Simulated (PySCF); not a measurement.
Identify the unknown among the candidates.

All candidates are C8H10.

| technique | computed result |
| --- | --- |
| Polarisability | 82.3 au [CAM-B3LYP/def2-SVPD] |
| UV, first state | lowest singlet excitation: 5.08 eV (244 nm, f = 0.000) [TDDFT CAM-B3LYP/def2-SVPD] |
| UV, strongest line | among the 8 lowest singlet transitions: S6 at 7.21 eV (172 nm, f = 0.189) [TDDFT CAM-B3LYP/def2-SVPD] |
| Dipole | 0.10 D [CAM-B3LYP/def2-SVPD] |
| Rotational structure | rotational constants A, B, C: 3.605, 2.375, 2.035 GHz [GFN2-xTB] |
| Triplet | lowest triplet excitation (Tamm–Dancoff): 3.48 eV [TDA CAM-B3LYP/def2-SVPD] |

Gas-phase values; electronic properties from PySCF, density fitting. Levels stand in brackets. Geometry: GFN2-xTB; no solvent, vibrations or thermal averaging.

Task: Which candidate is it?
A. `CC1=CC=CC=CC1`
B. `C[C@]12C=C[C@H](C=C1)C2`
C. `CCC=C1C=CC=C1`

Result: B. It is `C[C@]12C=C[C@H](C=C1)C2`. Numbering: `[CH3:1][C@:2]12[CH:3]=[CH:4][C@H:5]([CH:6]=[CH:7]1)[CH2:8]2`. Its formula, C8H10, gives 4 degrees of unsaturation: 2 rings and 2 π bonds in the structure found. The optimised geometry has point group Cs and is an asymmetric top.

The others, at the same levels:
- `CC1=CC=CC=CC1` fails: its computed lowest singlet excitation is 4.81 eV (258 nm, f = 0.113) (against 5.08 eV), lowest triplet excitation (Tamm–Dancoff) is 3.22 eV (against 3.48 eV) and strongest line among the 8 lowest singlet transitions is S4 at 6.50 eV (191 nm, f = 0.353) (against S6 at 7.21 eV).
- `CCC=C1C=CC=C1` fails: its computed lowest singlet excitation is 3.64 eV (341 nm, f = 0.012) (against 5.08 eV), lowest triplet excitation (Tamm–Dancoff) is 2.43 eV (against 3.48 eV) and strongest line among the 8 lowest singlet transitions is S2 at 5.24 eV (237 nm, f = 0.556) (against S6 at 7.21 eV).

Each candidate is one conformer, not necessarily the lowest. The conformers computed, where there is a choice (atom-mapped SMILES and torsion angles):
- `[CH3:1][CH2:2][CH:3]=[C:4]1[CH:5]=[CH:6][CH:7]=[CH:8]1`: C1–C2–C3–C4 121°

The conformers of `C[C@]12C=C[C@H](C=C1)C2` aren't listed.

Run times: 3 timed runs behind this (TDDFT CAM-B3LYP/def2-SVPD; inputs of 18 atoms) took 44 to 63 s of wall time each, on one thread of Arm Neoverse V1 (where recorded). Some hosts were shared, so the times are rough.
